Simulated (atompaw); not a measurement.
# LDA (PW92) PAW (atompaw) dataset for astatine, scalar-relativistic all-electron reference.

astatine (At), PAW, made with atompaw 4.2.0.5 (LDA (PW92), scalar-relativistic). Core [Kr] 4d10 4f14, reference 5s2 5p6 5d10 6s1 6p6. Waves: 5s (bound): rc 1.25 bohr; 6s (bound): rc 0.40 bohr; 5p (bound): rc 1.60 bohr; 6p (bound): rc 1.85 bohr; 5d (bound): rc 1.85 bohr; 5d channel at -2.15 Ry: rc 1.50 bohr. Local part: vpsmatchnc scheme with l = 3 at 0 Ry, radius 1.75 bohr. Core correction: smooth core density matched at 1.35 bohr. Augmentation charge: sinc compensation charge, radius 1.70 bohr; PAW radius 1.85 bohr; waves and projectors: custom polynom gramschmidtortho.

All-electron outer shells of the reference configuration (LDA (PW92), scalar-relativistic, ld1.x):

```tsv
shell	level (eV)	outermost node (bohr)	outermost maximum (bohr)
4d	-490.23	0.18	0.37
4f	-196.56	–	0.33
5s	-188.40	0.43	0.74
5p	-118.56	0.46	0.81
5d	-41.28	0.49	0.97
6s	-20.62	0.93	1.70
6p	-7.46	1.07	2.13
```

Task: Does this generation succeed?

Result: No. atompaw 4.2.0.5 stopped with "atompaw: The overlap operator has at least one negative eigenvalue!": the overlap operator built from these waves and projectors is not positive definite.

Timing: the atompaw run behind this lasted 6.5 s of wall time on one thread (processor not recorded).
